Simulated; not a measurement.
Born–Oppenheimer molecular dynamics of F2H9NSi2 (14 atoms, charge 0, multiplicity 1). It starts from a rough guess of a transition structure, not a stationary point.

The calculation used UKS PBE0/STO-3G.

| Item | Value |
| --- | --- |
| ensemble | NVE (velocity Verlet) |
| time step | 0.5 fs |
| steps asked | 150 |
| starting velocities drawn for | 1000 K |
| seed | 301934 |

Frames 1 fs apart, positions in Å, forces in eV/Å.

Velocities at 45 fs (Å/ps):

```
Si -2.65 0.44 -3.34
F 3.55 -12.02 14.24
H -6.09 -6.37 -12.70
H 19.62 30.60 40.29
Si 3.85 1.92 -1.90
H -32.40 32.48 35.72
N -9.42 4.89 -11.73
H 4.75 34.79 2.71
F 3.61 -0.82 -0.85
H 6.66 -53.18 -1.01
H -2.46 83.98 -24.45
H -19.43 -10.27 -9.86
H 14.22 28.90 13.25
H -22.33 -32.58 12.76
```

```xyz
14
Properties=species:S:1:pos:R:3:forces:R:3 time_fs=45 energy_less_start_eV=-0.200 T=1128
Si -0.290 -0.577 -0.792 -0.64 1.60 1.20
F 0.330 -1.445 0.917 -0.61 0.90 0.46
H -0.436 -1.988 -1.113 -0.17 0.05 -0.06
H -0.841 0.017 -2.063 -0.13 -0.35 1.05
Si 1.773 0.339 -0.987 0.11 -0.75 -0.81
H -1.009 0.470 1.601 0.13 -1.00 0.46
N -1.491 0.544 0.393 1.58 -1.75 -0.71
H 0.133 -0.867 1.850 -1.23 1.11 -0.53
F -0.477 0.049 2.505 0.74 -0.68 -0.97
H 2.806 -0.278 -0.123 -0.48 0.78 -0.51
H 1.974 -0.092 -2.353 0.60 -0.21 0.09
H 1.848 1.778 -1.203 -0.01 -0.22 0.79
H -2.513 0.310 0.317 0.25 -0.03 -0.08
H -1.405 1.514 0.042 -0.14 0.53 -0.38
14
Properties=species:S:1:pos:R:3:forces:R:3 time_fs=46 energy_less_start_eV=-0.035 T=1024
Si -0.292 -0.577 -0.795 -0.25 1.21 1.92
F 0.334 -1.456 0.931 -0.77 1.36 0.46
H -0.443 -1.993 -1.126 -0.18 0.29 -0.04
H -0.822 0.046 -2.018 -0.43 -0.21 0.35
Si 1.777 0.341 -0.989 0.18 -1.23 -0.61
H -1.040 0.497 1.638 0.35 -1.25 -0.22
N -1.500 0.549 0.381 2.67 -3.23 0.83
H 0.132 -0.827 1.850 -1.07 0.49 -0.91
F -0.474 0.048 2.504 0.45 -0.22 -0.68
H 2.810 -0.327 -0.127 -0.69 1.09 -0.78
H 1.975 -0.010 -2.377 0.58 -0.47 0.08
H 1.829 1.767 -1.209 0.07 0.17 0.98
H -2.499 0.339 0.329 -1.12 -0.54 -0.23
H -1.427 1.487 0.052 0.21 2.54 -1.14
14
Properties=species:S:1:pos:R:3:forces:R:3 time_fs=47 energy_less_start_eV=0.183 T=885
Si -0.295 -0.575 -0.798 0.18 0.75 2.66
F 0.337 -1.468 0.946 -0.95 1.84 0.37
H -0.452 -1.996 -1.139 -0.18 0.47 -0.02
H -0.808 0.074 -1.971 -0.75 0.02 -0.46
Si 1.781 0.342 -0.991 0.11 -1.61 -0.66
H -1.069 0.513 1.673 0.50 -1.32 -0.81
N -1.507 0.551 0.370 3.34 -3.51 1.74
H 0.120 -0.783 1.841 -0.77 -0.24 -1.19
F -0.470 0.046 2.502 0.13 0.22 -0.37
H 2.808 -0.366 -0.138 -0.72 1.27 -0.89
H 1.981 0.068 -2.401 0.54 -0.67 0.17
H 1.810 1.758 -1.206 0.13 0.55 1.15
H -2.496 0.362 0.340 -1.97 -0.90 -0.32
H -1.448 1.483 0.051 0.41 3.15 -1.37
14
Properties=species:S:1:pos:R:3:forces:R:3 time_fs=48 energy_less_start_eV=0.282 T=820
Si -0.298 -0.574 -0.799 0.55 0.35 3.19
F 0.339 -1.478 0.961 -1.13 2.23 0.16
H -0.462 -1.995 -1.153 -0.19 0.57 -0.01
H -0.800 0.101 -1.927 -1.00 0.25 -1.19
Si 1.785 0.343 -0.994 -0.09 -1.77 -0.94
H -1.092 0.515 1.701 0.59 -1.22 -1.20
N -1.512 0.550 0.360 2.98 -2.11 1.86
H 0.102 -0.741 1.821 -0.38 -0.95 -1.25
F -0.466 0.045 2.501 -0.18 0.59 -0.15
H 2.799 -0.393 -0.158 -0.57 1.29 -0.82
H 1.992 0.140 -2.422 0.48 -0.83 0.34
H 1.793 1.754 -1.191 0.17 0.79 1.30
H -2.511 0.376 0.347 -1.64 -0.94 -0.39
H -1.465 1.508 0.038 0.41 1.73 -0.90
14
Properties=species:S:1:pos:R:3:forces:R:3 time_fs=49 energy_less_start_eV=0.335 T=786
Si -0.301 -0.573 -0.800 0.76 0.22 3.28
F 0.341 -1.487 0.975 -1.27 2.47 -0.18
H -0.474 -1.988 -1.166 -0.19 0.57 0.00
H -0.802 0.131 -1.895 -1.08 0.33 -1.59
Si 1.789 0.343 -0.997 -0.43 -1.57 -1.38
H -1.110 0.507 1.717 0.62 -1.00 -1.36
N -1.514 0.548 0.351 1.73 -0.24 1.64
H 0.080 -0.709 1.789 0.00 -1.47 -1.03
F -0.462 0.045 2.499 -0.45 0.82 -0.11
H 2.784 -0.407 -0.185 -0.26 1.16 -0.58
H 2.007 0.204 -2.440 0.40 -0.93 0.54
H 1.777 1.757 -1.164 0.19 0.81 1.41
H -2.541 0.382 0.351 -0.37 -0.75 -0.46
H -1.478 1.549 0.016 0.35 -0.42 -0.18
14
Properties=species:S:1:pos:R:3:forces:R:3 time_fs=50 energy_less_start_eV=0.412 T=736
Si -0.303 -0.571 -0.799 0.73 0.47 2.86
F 0.342 -1.494 0.990 -1.34 2.48 -0.64
H -0.488 -1.976 -1.180 -0.21 0.46 0.02
H -0.815 0.164 -1.878 -0.93 0.16 -1.54
Si 1.793 0.343 -1.000 -0.91 -1.01 -1.87
H -1.122 0.489 1.720 0.64 -0.72 -1.27
N -1.516 0.546 0.343 0.36 1.01 1.45
H 0.058 -0.690 1.747 0.28 -1.65 -0.47
F -0.458 0.045 2.497 -0.65 0.88 -0.33
H 2.767 -0.410 -0.218 0.20 0.85 -0.20
H 2.027 0.259 -2.453 0.31 -0.98 0.70
H 1.762 1.768 -1.124 0.20 0.57 1.46
H -2.574 0.381 0.350 0.99 -0.52 -0.54
H -1.488 1.586 -0.008 0.30 -2.02 0.37
14
Properties=species:S:1:pos:R:3:forces:R:3 time_fs=51 energy_less_start_eV=0.467 T=702
Si -0.305 -0.569 -0.798 0.48 1.07 2.06
F 0.343 -1.501 1.005 -1.30 2.21 -1.20
H -0.504 -1.960 -1.193 -0.22 0.27 0.05
H -0.836 0.198 -1.875 -0.58 -0.23 -1.13
Si 1.796 0.342 -1.004 -1.46 -0.18 -2.28
H -1.128 0.464 1.711 0.65 -0.41 -0.97
N -1.517 0.545 0.337 -0.54 1.42 1.33
H 0.038 -0.686 1.701 0.41 -1.44 0.37
F -0.454 0.045 2.495 -0.79 0.79 -0.77
H 2.752 -0.406 -0.253 0.75 0.43 0.26
H 2.050 0.305 -2.460 0.22 -0.97 0.77
H 1.750 1.785 -1.069 0.21 0.14 1.42
H -2.598 0.374 0.344 1.88 -0.36 -0.58
H -1.495 1.604 -0.028 0.29 -2.75 0.67
14
Properties=species:S:1:pos:R:3:forces:R:3 time_fs=52 energy_less_start_eV=0.451 T=712
Si -0.307 -0.567 -0.795 0.11 1.81 1.16
F 0.343 -1.506 1.018 -1.13 1.65 -1.85
H -0.522 -1.941 -1.206 -0.24 0.03 0.08
H -0.863 0.230 -1.883 -0.15 -0.69 -0.58
Si 1.799 0.341 -1.008 -1.98 0.72 -2.44
H -1.127 0.435 1.693 0.67 -0.10 -0.55
N -1.519 0.545 0.331 -0.80 1.07 1.27
H 0.023 -0.697 1.659 0.39 -0.90 1.33
F -0.451 0.045 2.493 -0.91 0.63 -1.26
H 2.745 -0.397 -0.285 1.24 -0.02 0.69
H 2.074 0.341 -2.459 0.13 -0.91 0.72
H 1.740 1.802 -1.002 0.23 -0.38 1.28
H -2.604 0.364 0.333 2.13 -0.29 -0.56
H -1.498 1.597 -0.042 0.31 -2.63 0.70
14
Properties=species:S:1:pos:R:3:forces:R:3 time_fs=53 energy_less_start_eV=0.372 T=762
Si -0.309 -0.564 -0.793 -0.25 2.46 0.39
F 0.342 -1.511 1.031 -0.86 0.90 -2.50
H -0.542 -1.921 -1.218 -0.24 -0.20 0.13
H -0.891 0.255 -1.897 0.25 -1.07 -0.06
Si 1.801 0.341 -1.014 -2.27 1.41 -2.20
H -1.120 0.405 1.670 0.65 0.20 -0.12
N -1.521 0.545 0.326 -0.38 -0.03 1.35
H 0.011 -0.715 1.629 0.26 -0.17 2.21
F -0.449 0.046 2.490 -1.01 0.46 -1.66
H 2.749 -0.388 -0.311 1.49 -0.31 0.93
H 2.100 0.369 -2.451 0.06 -0.79 0.54
H 1.732 1.816 -0.921 0.25 -0.87 1.03
H -2.591 0.352 0.316 1.71 -0.32 -0.50
H -1.500 1.565 -0.050 0.35 -1.66 0.46
14
Properties=species:S:1:pos:R:3:forces:R:3 time_fs=54 energy_less_start_eV=0.289 T=815
Si -0.311 -0.561 -0.790 -0.51 2.85 -0.15
F 0.341 -1.515 1.043 -0.61 0.28 -3.00
H -0.565 -1.904 -1.229 -0.23 -0.36 0.18
H -0.917 0.271 -1.911 0.56 -1.31 0.34
Si 1.803 0.341 -1.020 -2.18 1.69 -1.49
H -1.107 0.377 1.645 0.54 0.49 0.22
N -1.523 0.545 0.322 0.68 -1.81 1.70
H 0.001 -0.736 1.621 0.14 0.41 2.74
F -0.447 0.047 2.486 -1.06 0.32 -1.86
H 2.767 -0.383 -0.328 1.36 -0.35 0.90
H 2.127 0.389 -2.439 0.02 -0.64 0.24
H 1.726 1.822 -0.832 0.26 -1.26 0.70
H -2.561 0.336 0.295 0.65 -0.48 -0.43
H -1.497 1.518 -0.053 0.40 0.15 -0.10
14
Properties=species:S:1:pos:R:3:forces:R:3 time_fs=55 energy_less_start_eV=0.249 T=842
Si -0.313 -0.556 -0.787 -0.64 2.87 -0.43
F 0.340 -1.519 1.053 -0.54 0.11 -3.16
H -0.590 -1.890 -1.239 -0.19 -0.42 0.25
H -0.937 0.273 -1.922 0.74 -1.37 0.58
Si 1.804 0.341 -1.027 -1.74 1.55 -0.42
H -1.089 0.353 1.623 0.31 0.78 0.37
N -1.525 0.544 0.319 2.12 -3.69 2.28
H -0.007 -0.752 1.638 0.21 0.49 2.73
F -0.445 0.049 2.481 -1.05 0.24 -1.83
H 2.797 -0.380 -0.337 0.86 -0.15 0.62
H 2.154 0.403 -2.424 0.00 -0.44 -0.12
H 1.723 1.816 -0.735 0.26 -1.47 0.32
H -2.526 0.315 0.269 -0.78 -0.72 -0.38
H -1.491 1.472 -0.057 0.44 2.23 -0.82
14
Properties=species:S:1:pos:R:3:forces:R:3 time_fs=56 energy_less_start_eV=0.164 T=897
Si -0.315 -0.551 -0.784 -0.61 2.52 -0.50
F 0.338 -1.523 1.061 -0.69 0.45 -2.90
H -0.616 -1.880 -1.246 -0.12 -0.38 0.35
H -0.951 0.263 -1.927 0.81 -1.27 0.65
Si 1.804 0.342 -1.034 -1.10 1.12 0.74
H -1.068 0.338 1.604 -0.01 1.02 0.33
N -1.526 0.541 0.318 3.27 -4.38 2.58
H -0.013 -0.765 1.681 0.49 0.01 2.11
F -0.444 0.050 2.476 -1.00 0.24 -1.53
H 2.836 -0.379 -0.339 0.18 0.15 0.21
H 2.180 0.413 -2.410 0.00 -0.23 -0.47
H 1.723 1.796 -0.635 0.25 -1.50 -0.06
H -2.498 0.288 0.240 -1.85 -0.87 -0.38
H -1.481 1.447 -0.069 0.38 3.13 -1.13
```

Of the whole run (75 fs, mean temperature of the second half 857 K): The conserved energy stayed within 0.42 meV per atom of its start (net change 0.29 meV per atom), so the integration is sound. A run of 0.075 ps of so small a system gives no equilibrium averages. The orbitals were unrestricted but ended closed-shell. Limits of this set-up: minimal basis.

Run time: 12 min on 1 thread of Arm Neoverse V1, with other jobs on the host, peak memory 0.16 GiB.
